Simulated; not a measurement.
Values are calculated unless marked as measured or tabulated.
Q: Successive ionisation energies (eV) of one element, from differences of total energies of ions in their ground configurations, starting at charge 66: 7696.2, 7866.4, 8037.5, 8209.3, 8381.6, 9207.5, 9359.8, 9509.7, 9705.7, 9861.1, 10014.0, 11064.3, 11235.5, 24370, 24783, 25187, 25734, 26157, 26571, 29943, 30375, 120483. Code: a radial shooting solver on a logarithmic mesh with Libxc functionals. Model: scalar-relativistic Kohn-Sham, exchange-only LDA, spin-polarised, spherical densities, point nucleus; open shells are filled with parallel spins first (spin-orbit coupling, left out, can overturn this in heavy ions). Which element is it?

A: Actinium (Z = 89). The first species listed is Ac66+ in [Ar] 3d5, the last Ac87+ in [He].

Time and hardware: 23 timed runs behind this needed 0.03 to 0.14 s of wall time each (median 0.12 s), on one thread (processor not recorded).
